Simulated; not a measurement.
Values are calculated unless marked as measured or tabulated.
Species: Th31+. Configuration: [Kr] 4d10 4f13. Level of theory: scalar-relativistic Kohn-Sham, LDA (Slater exchange, VWN5 correlation), spin-polarised, spherical densities, finite nucleus; open shells are filled with parallel spins first (spin-orbit coupling, left out, can overturn this in heavy ions); Fermi nuclear charge, rms radius 5.7848 fm (a radial shooting solver on a logarithmic mesh with Libxc functionals).

Normalised radial functions P(r) = r R(r), r in bohr:

```
   r/bohr * 4s down (the largest magnitude, 2.09, reaches the edge; | marks zero)
0.0009054                             |  *
 0.001151                             |   *
 0.001475                             |    *
 0.001875                             |    *
 0.002384                             |     *
 0.003055                             |      *
 0.003883                             |      *
 0.004936                             |      *
 0.006326                             |      *
 0.008042                             |      *
  0.01031                             |    *
   0.0131                             |  *
  0.01665                            *|
  0.02134                        *    |
  0.02713                     *       |
  0.03449                  *          |
   0.0442                   *         |
  0.05618                       *     |
    0.072                             |  *
  0.09153                             |           *
   0.1164                             |               *
   0.1491                             |         *
   0.1895                         *   |
   0.2429         *                   |
   0.3088  *                          |
   0.3925       *                     |
    0.503                 *           |
   0.6395                         *   |
   0.8129                            *|
    1.042                             *
```

4s down: eigenvalue -2149.9 eV, 3 radial nodes at r = 0.0161, 0.0666, 0.178 bohr, <r> = 0.328 bohr, 90 % of the charge inside 0.468 bohr.

The calculation behind this needed 0.21 s (wall time) on one thread (processor not recorded).
